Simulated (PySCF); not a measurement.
PySCF job for GeFCl2Br, SMILES [F][Ge]([Cl])([Cl])[Br], PBE/pcSseg-1. Coordinates come from a B3LYP-D3(BJ)/def2-SVP optimisation.

```python
import numpy as np
from pyscf import gto, scf, dft
from pyscf.prop.nmr import rks as nmr

mol = gto.M(
    atom='''
    F    -0.65598725   -1.93659066   -0.00000000
    Ge   -0.40653181   -0.22709050   -0.00000000
    Cl   -1.33942330    0.55353741    1.75663599
    Cl   -1.33942330    0.55353741   -1.75663599
    Br    1.84152273    0.16788400    0.00000000
    ''',
    basis='pcSseg-1',
    charge=0,
    spin=0,
    max_memory=1600,
    verbose=3,
)
mf = dft.RKS(mol, xc='pbe')
mf.grids.level = 3
mf.conv_tol = 1e-10
mf.max_cycle = 100
mf.kernel()
n = nmr.NMR(mf)
n.verbose = 2
n.max_cycle_cphf = 60
sigma = n.kernel()
print('atom   isotropic/ppm   span/ppm')
for i, s in enumerate(sigma):
    w = np.linalg.eigvalsh((s + s.T) / 2)
    print(f'{mol.atom_symbol(i):2s}{i + 1:3d} {w.mean():14.3f} {w[2] - w[0]:11.3f}')
```

Log of the run:

```
converged SCF energy = -5669.88858809588
atom   isotropic/ppm   span/ppm
F   1        193.259     187.228
Ge  2       1149.214      90.645
Cl  3        648.733     522.607
Cl  4        648.733     522.607
Br  5       2003.210    1284.050
```

Self-consistency was reached.

Cost: around 27 core-seconds (rough).
